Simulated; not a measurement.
`[OH][Al]([Cl])[SiH2]Cl`. The species carries charge 0 and has multiplicity 1.

```json
{"atom": "O1", "x (Å)": "0.010", "y (Å)": "-1.706", "z (Å)": "-1.486"}
{"atom": "Al2", "x (Å)": "-0.600", "y (Å)": "-0.332", "z (Å)": "-0.724"}
{"atom": "Cl3", "x (Å)": "-2.430", "y (Å)": "0.494", "z (Å)": "-1.323"}
{"atom": "Si4", "x (Å)": "0.720", "y (Å)": "0.641", "z (Å)": "1.083"}
{"atom": "Cl5", "x (Å)": "-0.258", "y (Å)": "2.306", "z (Å)": "1.817"}
{"atom": "H6", "x (Å)": "-0.417", "y (Å)": "-2.173", "z (Å)": "-2.203"}
{"atom": "H7", "x (Å)": "2.066", "y (Å)": "1.075", "z (Å)": "0.623"}
{"atom": "H8", "x (Å)": "0.908", "y (Å)": "-0.306", "z (Å)": "2.213"}
```

Question: List the harmonic frequencies (cm⁻¹, unscaled) at PBE0-D4/def2-TZVP. (An estimate is asked.)

Answer: the program gave: 13, 57, 157, 171, 177, 349, 375, 430, 518, 558, 635, 690, 795, 884, 932, 2213, 2223, 3951.

Wall times of runs on this molecule (8 atoms): PBE0-D4/def2-TZVP relaxation, 95 s; PBE0-D4/def2-TZVP vibrational analysis, 95 s. They ran on 4 threads (processor not recorded). The program was a development build.
